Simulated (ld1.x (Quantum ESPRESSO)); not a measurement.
## tellurium: PAW pseudisation with PBE, scalar-relativistic reference atom.

ld1.x (Quantum ESPRESSO) 7.5 input, shortened:

```
&input
   title='Te', zed=52., rel=1, dft='PBE', iswitch=3,
   config='[Kr] 4d10 5s1 5p5 5d-2'
 /
 &inputp
   pseudotype=3, lpaw=.true., tm=.true., lloc=-1, rcloc=1.65,
   nlcc=.false.,
   which_augfun='BESSEL', rmatch_augfun=1.20
 /
6
5S  1  0   1.00   0.00  1.40  1.85  0.0
5S  1  0   0.00   2.80  1.40  1.85  0.0
5P  2  1   5.00   0.00  1.85  2.55  0.0
5P  2  1   0.00   3.50  1.85  2.55  0.0
5D  3  2  -2.00   0.15  2.15  2.30  0.0
5D  3  2  -2.00   0.55  2.15  2.30  0.0
 &test
   configts(1)='5s1 5p5'
 /
```

All-electron outer shells of the reference configuration (PBE, scalar-relativistic, ld1.x):

```json
{"shell": "4p", "level (eV)": "-115.81", "outermost node (bohr)": "0.38", "outermost maximum (bohr)": "0.74"}
{"shell": "4d", "level (eV)": "-43.00", "outermost node (bohr)": "0.36", "outermost maximum (bohr)": "0.81"}
{"shell": "5s", "level (eV)": "-15.86", "outermost node (bohr)": "0.91", "outermost maximum (bohr)": "1.77"}
{"shell": "5p", "level (eV)": "-6.50", "outermost node (bohr)": "1.00", "outermost maximum (bohr)": "2.14"}
```

Q: Is a potential produced?

A: No. ld1.x (Quantum ESPRESSO) 7.5 stopped with "new_paw_hamiltonian: negative rho": the spherical valence density built from the smooth waves and the augmentation charge turned negative at some radius.

Run time: the calculation behind this lasted 0.2 s of wall time on one thread (processor not recorded).
